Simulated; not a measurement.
The numbers below are computed, except where a source is named.
Problem. Es XVII, 83 electrons, occupied as [Hg] 5f3 (the NIST ground configuration). Code: a radial shooting solver on a logarithmic mesh with Libxc functionals. Model: Dirac Kohn-Sham, PBE, spin-unpolarised, spherical densities, point nucleus; open shells are shared between the two j in proportion to 2j + 1. Some entries of the table are withheld. Estimate them.

orbital,occ.,eigenvalue (hartree),<1/r> (bohr^-1)
1s1/2,2,-5118.941,142.0
2s1/2,2,-993.1267,36.48
2p1/2,2,-959.6483,36.29
2p3/2,4,-755.4113,24.82
3s1/2,2,(1),13.12
3p1/2,2,-250.0529,12.99
3p3/2,4,-202.0727,9.941
3d3/2,4,-179.1003,9.845
3d5/2,6,-169.8294,9.284
4s1/2,2,-78.88064,5.628
4p1/2,2,-71.95404,5.505
4p3/2,4,-58.95406,4.462
4d3/2,4,(2),4.290
4d5/2,6,(3),4.093
4f5/2,6,-31.80987,3.855
4f7/2,8,-31.16722,3.781
5s1/2,2,-26.73192,2.574
5p1/2,2,-23.87382,2.464
5p3/2,4,-20.41095,2.080
5d3/2,4,-16.19791,1.894
5d5/2,6,-15.64961,1.823
6s1/2,2,-11.92103,1.280
5f5/2,1.28571,-10.72850,1.518
5f7/2,1.71429,-10.61452,1.496

Solution. 
(1) 3s1/2 eigenvalue (hartree): -265.1564
(2) 4d3/2 eigenvalue (hartree): -48.23456
(3) 4d5/2 eigenvalue (hartree): -45.91466

Cost: the run behind this took 0.21 s of wall time on one thread (processor not recorded).
